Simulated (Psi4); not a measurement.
H₄F₂Ga₂, singlet, geometry from GFN2-xTB (such geometries of metal compounds can be far from the true shape), with bond 8-2 at 1.25 times its length; HF/STO-3G (Psi4).

Input for Psi4:
```
memory 2 GB

molecule {
0 1
  Ga    1.56446201    0.01320108    0.00068489
  Ga   -1.56446201   -0.01320108   -0.00068489
  F    -0.01047728    1.24119614    0.00902794
  H     2.15845771    0.00795785    1.41089961
  H     2.15951905    0.02847765   -1.40900930
  F     0.01047728   -1.24119614   -0.00902794
  H    -2.15951905   -0.02847765    1.40900930
  H    -2.30695663   -0.00664704   -1.76345329
}

set basis sto-3g
set reference uhf
set stability_analysis follow
set scf_type pk

energy('scf')
print_variables()
```

The log (banner, timings and long lists left out):

```
   => Loading Basis Set <=

    Name: STO-3G
    Role: ORBITAL
    Keyword: BASIS

         ---------------------------------------------------------
                                   SCF
               by Justin Turney, Rob Parrish, Andy Simmonett
                          and Daniel G. A. Smith
                              UHF Reference
         ---------------------------------------------------------

  ==> Geometry <==

    Molecular point group: c1
    Full point group: C1

    Geometry (in Angstrom), charge = 0, multiplicity = 1:

       Center              X                  Y                   Z               Mass
    ------------   -----------------  -----------------  -----------------  -----------------
         GA           1.565294017727     0.013193735812     0.002660172958    68.925573500000
         GA          -1.563630002273    -0.013208424188     0.001290392958    68.925573500000
         F           -0.009645272273     1.241188795812     0.011003222958    18.998403162730
         H            2.159289717727     0.007950505812     1.412874892958     1.007825032230
         H            2.160351057727     0.028470305812    -1.407034017042     1.007825032230
         F            0.011309287727    -1.241203484188    -0.007052657042    18.998403162730
         H           -2.158687042273    -0.028484994188     1.410984582958     1.007825032230
         H           -2.306124622273    -0.006654384188    -1.761478007042     1.007825032230

  Running in c1 symmetry.

  Rotational constants: A =      0.24907  B =      0.04606  C =      0.04058 [cm^-1]
  Rotational constants: A =   7466.99096  B =   1380.73204  C =   1216.52431 [MHz]
  Nuclear repulsion =  546.244466139486462

  Charge       = 0
  Multiplicity = 1
  Electrons    = 84
  Nalpha       = 42
  Nbeta        = 42

  ==> Algorithm <==

  SCF Algorithm Type is PK.
  DIIS enabled.
  MOM disabled.
  Fractional occupation disabled.
  Guess Type is SAD.
  Energy threshold   = 1.00e-06
  Density threshold  = 1.00e-06
  Integral threshold = 1.00e-12

  ==> Primary Basis <==

  Basis Set: STO-3G
    Blend: STO-3G
    Number of shells: 26
    Number of basis functions: 50
    Number of Cartesian functions: 52
    Spherical Harmonics?: true
    Max angular momentum: 2

  ==> Integral Setup <==

  Using in-core PK algorithm.
   Calculation information:
      Number of atoms:                   8
      Number of AO shells:              26
      Number of primitives:             78
[...]
  Energy and wave function converged.

    Wavefunction stable under totally symmetric rotations.
    Lowest totally symmetric eigenvalue: 0.061481
    Lowest UHF->UHF stability eigenvalues:
       A 0.061481

    Stability analysis over.

  ==> Post-Iterations <==

   @Spin Contamination Metric:  -4.263256415E-14
   @S^2 Expected:                0.000000000E+00
   @S^2 Observed:               -4.263256415E-14
   @S   Expected:                0.000000000E+00
   @S   Observed:                0.000000000E+00

    Orbital Energies [Eh]
    ---------------------

    Alpha Occupied:

[...]
    Alpha Virtual:

[...]
    Beta Occupied:

[...]
    Beta Virtual:

[...]
    Final Occupation by Irrep:
              A
    DOCC [    42 ]
    SOCC [     0 ]
    NA   [    42 ]
    NB   [    42 ]

  @UHF Final Energy: -4000.20245042875285

   => Energetics <=

    Nuclear Repulsion Energy =            546.2444661394864625
    One-Electron Energy =               -6711.2031414777156897
    Two-Electron Energy =                2164.7562249094762592
    Total Energy =                      -4000.2024504287528544

  UHF NO Occupations:
  HONO-2 :   40  A 2.0000000
  HONO-1 :   41  A 2.0000000
  HONO-0 :   42  A 2.0000000
  LUNO+0 :   43  A 0.0000000
  LUNO+1 :   44  A 0.0000000
  LUNO+2 :   45  A 0.0000000
  LUNO+3 :   46  A 0.0000000

Computation Completed

Properties will be evaluated at   0.000000,   0.000000,   0.000000 [a0]

Properties computed using the SCF density matrix

 Multipole Moments:

 ------------------------------------------------------------------------------------
     Multipole            Electronic (a.u.)      Nuclear  (a.u.)        Total (a.u.)
 ------------------------------------------------------------------------------------

 L = 1.  Multiply by 2.5417464519 to convert [e a0] to [Debye]
 Dipole X            :          0.1532272           -0.1485519            0.0046753
 Dipole Y            :         -0.0013752            0.0013113           -0.0000639
 Dipole Z            :          0.3668890           -0.3526794            0.0142096
 Magnitude           :                                                    0.0149591

 ------------------------------------------------------------------------------------

  Variable Map:
  ----------------------------------------------------------------------------
[...]
  Array Variable Map:
  ----------------------------------------------------------------------------
[...]
[...]
```
